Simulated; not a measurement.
Results of a calculation; reference values are marked as such.
All-electron atom: Pa IV in [Rn] 5f2. Code: a radial shooting solver on a logarithmic mesh with Libxc functionals. Model: Dirac Kohn-Sham, BLYP, spin-unpolarised, spherical densities, finite nucleus; open shells fill j = l - 1/2 first; Fermi nuclear charge, rms radius 5.6995 fm.

Normalised radial functions P(r) = r R(r) (large component), r in bohr:

r            5d3/2    5f7/2
0.0006365   0.0000   0.0000
0.000741    0.0000   0.0000
0.0008558   0.0000   0.0000
0.0009963   0.0001   0.0000
0.001151    0.0001   0.0000
0.001339    0.0001   0.0000
0.001547    0.0002   0.0000
0.001801    0.0002   0.0000
0.00208     0.0003   0.0000
0.002402    0.0005   0.0000
0.002796    0.0006   0.0000
0.003229    0.0009   0.0000
0.003759    0.0013   0.0000
0.004342    0.0018   0.0000
0.005054    0.0025   0.0000
0.005837    0.0035   0.0000
0.006795    0.0051   0.0000
0.007848    0.0071   0.0000
0.009063    0.0100   0.0001
0.01055     0.0143   0.0001
0.01219     0.0201   0.0002
0.01419     0.0285   0.0003
0.01638     0.0394   0.0005
0.01907     0.0552   0.0009
0.02203     0.0752   0.0016
0.02564     0.1029   0.0026
0.02961     0.1366   0.0043
0.0342      0.1783   0.0069
0.03982     0.2310   0.0112
0.04598     0.2880   0.0174
0.05353     0.3518   0.0274
0.06182     0.4096   0.0413
0.07197     0.4576   0.0620
0.08312     0.4781   0.0890
0.09676     0.4577   0.1266
0.1117      0.3851   0.1710
0.1291      0.2530   0.2230
0.1502      0.0523   0.2827
0.1735     -0.1765   0.3374
0.202      -0.4195   0.3838
0.2333     -0.6005   0.4057
0.2716     -0.6827   0.3934
0.3136     -0.6177   0.3387
0.3651     -0.3867   0.2314
0.4217     -0.0416   0.0855
0.487       0.3666  -0.0932
0.5669      0.7794  -0.2991
0.6547      1.0739  -0.4890
0.7622      1.2249  -0.6601
0.8803      1.2047  -0.7767
1.025       1.0438  -0.8419
1.184       0.8166  -0.8492
1.378       0.5628  -0.8070
1.591       0.3545  -0.7308
1.838       0.1993  -0.6312
2.139       0.0949  -0.5134
2.471       0.0408  -0.4009
2.876       0.0141  -0.2909
3.322       0.0043  -0.2012
3.867       0.0010  -0.1255
4.466       0.0002  -0.0725
5.199       0.0000  -0.0358
6.004       0.0000  -0.0160

5d3/2: eigenvalue -118.83 eV, 2 radial nodes at r = 0.155, 0.428 bohr, <r> = 0.892 bohr, 90 % of the charge inside 1.30 bohr. 5f7/2 (empty): eigenvalue -23.453 eV, 1 radial node at r = 0.453 bohr, <r> = 1.52 bohr, 90 % of the charge inside 2.46 bohr.

The run behind this needed 0.18 s of wall time on one thread (processor not recorded).
